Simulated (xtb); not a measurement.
H2Ge, triplet, geometry from GFN2-xTB (the spin is typed, not shown lowest), atoms displaced at random by about 0.06 Å a coordinate; GFN2-xTB in xtb.

Starting point, a job that works:

Input for xtb:
```
$ xtb mol.xyz --gfn 2 --chrg 0 --uhf 2 --opt --json

# file mol.xyz
3

Ge    -0.00242340    -0.01758372     0.01473397
H     -0.08407422    -1.27928867    -0.69561660
H      0.05942182     1.31455660    -0.85152171
```

It converges to -2.81346 Eh.

Edit:
```diff
-$ xtb mol.xyz --gfn 2 --chrg 0 --uhf 2 --opt --json
+$ xtb mol.xyz --gfn 2 --chrg 0 --uhf 2 --opt --cycles 2 --json
```

Q: What happens when this is run?

A: --cycles 2 stops the optimiser early. The run doesn't converge: `*** FAILED TO CONVERGE GEOMETRY OPTIMIZATION IN 2 ITERATIONS ***`.

Edit:
```diff
-$ xtb mol.xyz --gfn 2 --chrg 0 --uhf 2 --opt --json
+$ xtb mol.xyz --gfn 2 --chrg 0 --uhf 2 --opt --charge=0 --json
```

Q: What does the program do after this edit?

A: An option is misspelt. The program ignores the option; the run is otherwise unchanged.

Edit:
```diff
-$ xtb mol.xyz --gfn 2 --chrg 0 --uhf 2 --opt --json
+$ xtb mol.xyz --gfn 3 --chrg 0 --uhf 2 --opt --json
```

Q: Predict the outcome of the edited job.

A: --gfn 3 names no method. The program accepts it and gives the same energy as the correct input, -2.81346 Eh, so here the slip does no harm.
